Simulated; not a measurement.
Input:

Input:
```yaml
crystal:
  periodic: [false, false, false]
  atoms:
    - {symbol: B, position_ang: [-0.00000000, -0.00000000, -0.58802645]}
    - {symbol: N, position_ang: [0.00000000, 0.00000000, 0.67320420]}
    - {symbol: H, position_ang: [-0.00000000, -0.00000000, -1.77229712]}
basis:
  gaussian:
    orbitals: aug-cc-pVQZ
total_charge: -1
magnetization: {spin_polarized: false}
correlation: {method: ccsd_t, electrons: outside_noble_gas}
```

**Question.** Predict the final energy.

**Answer.** -80.07488 Eh (CCSD(T)/aug-cc-pVQZ). The basis has 206 functions. The run takes about 26 core-seconds (a rough figure).

It need not be the lowest isomer of its formula. Whether it binds its extra electron was not tested at this geometry.
